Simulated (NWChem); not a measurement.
The numbers come from NWChem runs, not from measurements. System: CH3NO2Si, charge 0, spin multiplicity 1, at a geometry optimised with B3LYP/def2-SVP. The structure started from a generated list of species. Level: MP2/def2-TZVP, 9 core orbitals frozen.

The NWChem input:

```
start mol
memory heap 200 mb stack 800 mb global 1000 mb
geometry units angstroms nocenter noautoz noautosym
  O      1.901527    -0.015429     0.183368
  Si     0.314153     0.307359     0.442131
  N     -0.743233     0.838020    -0.890358
  C     -1.362428    -0.263104    -0.652439
  O     -0.794351    -1.054384     0.316573
  H      2.171702    -0.387658    -0.665707
  H      0.237644     0.995060     1.740963
  H     -2.287699    -0.639445    -1.117484
end
basis spherical
  * library def2-tzvp
end
scf
  rhf
  nopen 0
  maxiter 100
  thresh 1e-7
  semidirect memsize 60000000 filesize 0
end
mp2
  freeze core 9
end
task mp2 energy
```

NWChem printed:

```
             Northwest Computational Chemistry Package (NWChem) 7.3.0
             --------------------------------------------------------

                                NWChem Input Module
                                -------------------

 Scaling coordinates for geometry "geometry" by  1.889725989
 (inverse scale =  0.529177249)

                             Geometry "geometry" -> ""
                             -------------------------

 Output coordinates in angstroms (scale by  1.889725989 to convert to a.u.)

  No.       Tag          Charge          X              Y              Z
 ---- ---------------- ---------- -------------- -------------- --------------
    1 O                    8.0000     1.90152700    -0.01542900     0.18336800
    2 Si                  14.0000     0.31415300     0.30735900     0.44213100
    3 N                    7.0000    -0.74323300     0.83802000    -0.89035800
    4 C                    6.0000    -1.36242800    -0.26310400    -0.65243900
    5 O                    8.0000    -0.79435100    -1.05438400     0.31657300
    6 H                    1.0000     2.17170200    -0.38765800    -0.66570700
    7 H                    1.0000     0.23764400     0.99506000     1.74096300
    8 H                    1.0000    -2.28769900    -0.63944500    -1.11748400

 Effective nuclear repulsion energy (a.u.)     230.3652473822

            Nuclear Dipole moment (a.u.)
            ----------------------------
        X                 Y               Z
 ---------------- ---------------- ----------------
    -0.0000037795    -0.0000094486    -0.0000113384


 Summary of "ao basis" -> "" (spherical)
 ------------------------------------------------------------------------------
       Tag                 Description            Shells   Functions and Types
 ---------------- ------------------------------  ------  ---------------------
 *                         def2-tzvp                  on all atoms

 Summary of "ao basis" -> "ao basis" (spherical)
 ------------------------------------------------------------------------------
       Tag                 Description            Shells   Functions and Types
 ---------------- ------------------------------  ------  ---------------------
 O                         def2-tzvp                11       31   5s3p2d1f
 Si                        def2-tzvp                13       37   5s5p2d1f
 N                         def2-tzvp                11       31   5s3p2d1f
 C                         def2-tzvp                11       31   5s3p2d1f
 H                         def2-tzvp                 4        6   3s1p

                                 NWChem SCF Module
                                 -----------------

  ao basis        = "ao basis"
  functions       =   179
  atoms           =     8
  closed shells   =    23
  open shells     =     0
  charge          =   0.00
  wavefunction    = RHF
  use symmetry    = F
  symmetry adapt  = F

 Summary of "ao basis" -> "ao basis" (spherical)
 ------------------------------------------------------------------------------
       Tag                 Description            Shells   Functions and Types
 ---------------- ------------------------------  ------  ---------------------
 O                         def2-tzvp                11       31   5s3p2d1f
 Si                        def2-tzvp                13       37   5s5p2d1f
 N                         def2-tzvp                11       31   5s3p2d1f
 C                         def2-tzvp                11       31   5s3p2d1f
[...]
   164      1.039138  6 H  s                 36      0.672832  2 Si s
     5     -0.662389  1 O  s                113     -0.644856  4 C  pz
   135     -0.581098  5 O  s                 49     -0.469928  2 Si px
   176     -0.443469  8 H  s                112     -0.436106  4 C  py
   170     -0.414672  7 H  s                 50     -0.408913  2 Si py

 center of mass
 --------------
 x =  -0.00288500 y =   0.00069457 z =   0.00056075

 moments of inertia (a.u.)
 ------------------
         218.668094273367         -43.112301348854         -96.098979825978
         -43.112301348854         497.666626653268          25.870471335859
         -96.098979825978          25.870471335859         512.223865887216

  Mulliken analysis of the total density
  --------------------------------------

    Atom       Charge   Shell Charges
 -----------   ------   -------------------------------------------------------
    1 O    8     8.64   0.79  1.18  0.55  0.96  0.28  1.86  2.11  0.88  0.00  0.02  0.00
    2 Si  14    13.08   2.00  0.58  1.39  0.73  0.25  4.12  1.73  0.51  0.93  0.13  0.29  0.29  0.12
    3 N    7     7.57   0.82  1.16  0.54  0.90  0.29  1.42  1.68  0.71  0.01  0.05  0.00
    4 C    6     5.65   0.86  1.12  0.52  0.55  0.05  1.14  1.04  0.16  0.05  0.15  0.02
    5 O    8     8.53   0.79  1.18  0.56  0.97  0.31  1.83  2.08  0.77  0.00  0.03  0.00
    6 H    1     0.64   0.24  0.32  0.03  0.05
    7 H    1     1.03   0.24  0.56  0.22  0.01
    8 H    1     0.86   0.26  0.48  0.10  0.02

       Multipole analysis of the density wrt the origin
       ------------------------------------------------

     L   x y z        total         open         nuclear
     -   - - -        -----         ----         -------
     0   0 0 0     -0.000000      0.000000     46.000000

     1   1 0 0      0.121195      0.000000     -0.000004
     1   0 1 0     -0.349994      0.000000     -0.000009
     1   0 0 1     -0.157264      0.000000     -0.000011

     2   2 0 0    -24.293191      0.000000    215.572423
     2   1 1 0      0.387097      0.000000     23.089823
     2   1 0 1     -1.616388      0.000000     50.753102
     2   0 2 0    -28.947227      0.000000     61.061204
     2   0 1 1      3.687778      0.000000     -8.136521
     2   0 0 2    -26.272319      0.000000     59.399533

                   NWChem MP2 Semi-direct Energy/Gradient Module
                   ---------------------------------------------

  Basis functions       =    179
  Molecular orbitals    =    179
  Frozen core           =      9
  Frozen virtuals       =      0
  Active alpha occupied =     14
  Active beta occupied  =     14
  Active alpha virtual  =    156
  Active beta virtual   =    156
  Use MO symmetry       = F
  Use skeleton AO sym   = F

  AO/Fock/Back tols     =   1.0D-09  1.0D-09  1.0D-09

 GA uses MA = F    GA memory limited = T

 Available:
  local mem=  1.15D+08
 global mem=  1.31D+08
 local disk=  0.00D+00
  mp2_memr nvloc                   156
  nvloc new                   156
   1 passes of  14:        5242880                     174519                 115656522.
   1 passes of  14: M    114679085           G      131007918           F     109436205.
  mp2_memr nvloc                   156
  nvloc new                   156
   2 passes of   7:        5242880                     119941                  57855651.
   2 passes of   7: M    114679085           G      131007918           F     109436205.

 Semi-direct pass number   1 of   2  for RHF alpha+beta  at      104.9s
  vrange nnbf                 15568
  mp2_eaftype                   220  avail_ma_in_mb                   999
 EAF : mp2_eaftype filesize         220   28927826.
  mp2_eaf for mointskh                    220
Node 0 wrote    136.0 Mb in      0.1 s     Agg I/O rate:  2314.7 Mb/s
 Done moints_semi at      122.6s
  mp2_eaftype                   220  avail_ma_in_mb                   779
 EAF : mp2_eaftype filesize         220   28927826.
  mp2_eaf for kh                   220
 Done maket at      123.2s
 Semi-direct pass number   2 of   2  for RHF alpha+beta  at      123.2s
  vrange nnbf                 15568
  mp2_eaftype                   220  avail_ma_in_mb                   779
 EAF : mp2_eaftype filesize         220   28927826.
  mp2_eaf for mointskh                    220
Node 0 wrote    136.0 Mb in      0.1 s     Agg I/O rate:  2347.5 Mb/s
 Done moints_semi at      142.8s
  mp2_eaftype                   220  avail_ma_in_mb                   779
 EAF : mp2_eaftype filesize         220   28927826.
  mp2_eaf for kh                   220
 Done maket at      143.5s
 Done multipass loop at      143.5s

          -------------------------------------------
          SCF energy                -532.910634469100
          Correlation energy          -0.926126562554
          Singlet pairs               -0.570479884948
          Triplet pairs               -0.355646677606
          Total MP2 energy          -533.836761031654
          -------------------------------------------

          ---------------------------------------------------
                    Spin Component Scaled (SCS) MP2
          Same spin pairs                     -0.237097785070
          Same spin scaling factor             0.333333333333
          Opposite spin pairs                 -0.689028777484
          Opposite spin scaling fact.          1.200000000000
          SCS-MP2 correlation energy          -0.905867128004
          Total SCS-MP2 energy              -533.816501597104
          ---------------------------------------------------

 -----------------------
 Performance information
 -----------------------

 Timer overhead =  1.87D-07 seconds/call

               Nr. of calls         CPU time (s)                 Wall time (s)                GFlops
             ---------------    -------------------     ------------------------------   -------------------
Name         Min   Avg   Max    Min     Avg     Max     Min     Avg     Max   Mx/calls   Min     Max     Sum
mp2: moin     2     2     2    37.     37.     37.      37.     37.     37.     19.      0.0     0.0     0.0
mp2: make     2     2     2    1.3     1.3     1.3      1.3     1.3     1.3    0.67      0.0     0.0     0.0
mp2: tota     1     1     1    39.     39.     39.      39.     39.     39.     39.      0.0     0.0     0.0

 The average no. of pstat calls per process was 5.00D+00
 with a timing overhead of 9.35D-07s

 Task  times  cpu:      143.5s     wall:      143.5s

 Total times  cpu:      143.5s     wall:      143.5s
```
